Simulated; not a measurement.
Reactions of C$_{2}$H$_{5}$ClMg (`C[CH2][Mg][Cl]`).

Gas-phase electronic energies from the program, PBE0-D4/def2-TZVP geometries. CCSD(T)/CBS is the MP2 limit (def2-TZVPP, def2-QZVPP) plus CCSD(T) − MP2 in def2-TZVPP, frozen cores. This one scheme is used for every species. Double bonds are as drawn, so ΔE can hold a change between cis and trans. DFT in def2-TZVPP. B3LYP here is the variant with VWN-RPA as its local correlation; programs differ in this. def2 core potentials past Kr. For Br, Mg, Sb, Sc, Te outer-core shells are correlated without core-valence functions, which leaves a few kJ/mol of doubt a bond. Scalar relativity is left out up to krypton. Each species was taken in one conformer, which may not be the lowest.

```tsv
reaction	CCSD(T)/CBS(def2) (eV)
`C[CH2][Mg][Cl]` + `CSC(C)C` → `C[CH](C)[Mg][Cl]` + `CCSC`	0.17
`C[CH2][Mg][Cl]` + `C[NH][ZnH]` → `C[N](C)[ZnH]` + `[CH3][Mg][Cl]`	?
`C[CH2][Mg][Cl]` + `[NH2][SbH2]` → `CC[NH][SbH2]` + `[MgH][Cl]`	0.39
`C[CH2][Mg][Cl]` + CH₄ → `C[CH2][Mg][CH3]` + HCl	2.35
`C[CH2][Mg][Cl]` + `[SiH3][TeH]` → `CC[Te][SiH3]` + `[MgH][Cl]`	0.05
`C[CH2][Mg][Cl]` + `[OH][Sc]([F])[F]` → `C[O][Sc]([F])[F]` + `[CH3][Mg][Cl]`	0.27
`C[CH2][Mg][Cl]` + `CO[SiH](Br)O[SiH3]` → `C[CH2][Mg][Br]` + `CO[SiH](Cl)O[SiH3]`	?
`C[CH2][Mg][Cl]` + CH₃SH → `C[S][Mg][Cl]` + `CC`	-1.46
`C[CH2][Mg][Cl]` + H₂O → `[OH][Mg][Cl]` + `CC`	-1.50
`C[CH2][Mg][Cl]` + `[SiH3]/C=C/Br` → `[Cl][Mg][Br]` + `CC/C=C/[SiH3]`	?
```

**Question.** Fill in the missing values. (Best estimate.)

**Answer.** The calculation gave: `C[CH2][Mg][Cl]` + `C[NH][ZnH]` → `C[N](C)[ZnH]` + `[CH3][Mg][Cl]`: +0.06 eV; `C[CH2][Mg][Cl]` + `CO[SiH](Br)O[SiH3]` → `C[CH2][Mg][Br]` + `CO[SiH](Cl)O[SiH3]`: -0.14 eV; `C[CH2][Mg][Cl]` + `[SiH3]/C=C/Br` → `[Cl][Mg][Br]` + `CC/C=C/[SiH3]`: -2.61 eV.

Largest T1 diagnostic: 0.017, for `[OH][Sc]([F])[F]`.

Wall-clock times of runs on species here (2 to 15 atoms): PBE0-D4/def2-TZVPP single point (28 runs), 0.2 to 11 s each on 2 to 4 threads, plus one NVIDIA H100 GPU for 2 of the runs; PBE0-D4/def2-TZVP vibrational analysis (23 runs), 0.8 s to 5.2 min each on 2 to 4 threads. They ran on various AMD EPYC, Arm Neoverse and Intel Xeon processors (where recorded). Some hosts and some GPUs were shared, and the program was a development build.
